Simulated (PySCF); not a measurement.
Predicted microwave data (PBE0-D3(BJ)/def2-SVP geometry optimisation, gas phase in PySCF) for one isomer of C3H8O2Si:

- Rotational constants: A = 4407, B = 1976, C = 1710 MHz
- Dipole components: |μa| = 0.17 D, |μb| = 0.26 D, |μc| = 0.48 D
- Inertial defect: -74.95 u·Å²
- κ: -0.80

Question: Which structure is it? (One computed conformer of each.)
A. `[CH3:1][O:2][CH2:3][SiH2:4][CH:5]=[O:6]` with C1–O2–C3–Si4 180°, O2–C3–Si4–C5 180°, C3–Si4–C5–O6 -2°
B. `[CH2:1]=[CH:2][CH2:3][SiH:4]([OH:5])[OH:6]` with C1–C2–C3–Si4 94°, C2–C3–Si4–O5 -50°, C3–Si4–O5–H 37°, C3–Si4–O6–H -175°
C. `[CH3:1][SiH2:2][O:3][C:4]([CH3:5])=[O:6]` with C1–Si2–O3–C4 65°, Si2–O3–C4–C5 179°
D. `[CH2:1]1[CH2:2][O:3][SiH2:4][O:5][CH2:6]1` with C6–C1–C2–O3 59°, C1–C2–O3–Si4 -49°, C2–O3–Si4–O5 35°, O3–Si4–O5–C6 -35°

Answer: B. It is C=CC[SiH](O)O, an asymmetric top, point group C1. The candidates at the same level (rigid rotor, commonest isotopes):

```
        SMILES  A (MHz)  B (MHz)  C (MHz)  μa (D)  μb (D)  μc (D)  Δ (u·Å²)  point group                        rotor
 C1CO[SiH2]OC1     4217     3380     2056    1.76    0.00    0.71    -23.53           Cs               asymmetric top
C[SiH2]OC(C)=O     5913     1763     1560    0.01    0.90    1.07    -48.10           C1  near-prolate asymmetric top
 C=CC[SiH](O)O     4407     1976     1710    0.17    0.26    0.48    -74.95           C1               asymmetric top
  COC[SiH2]C=O     6689     1290     1111    0.69    0.51    0.06    -12.35            –  near-prolate asymmetric top
```

`C[SiH2]OC(C)=O` has A 34 % too high; `C1CO[SiH2]OC1` has B 71 % too high; `COC[SiH2]C=O` has A 52 % too high. No structure here is proved a minimum.

Cost: 4 timed runs behind this (PBE0-D3(BJ)/def2-SVP geometry optimisation; inputs of 14 atoms) needed 33 s to 2.4 min of wall time each, on one thread of AMD EPYC 9R45 (where recorded). Some hosts were shared with other jobs.
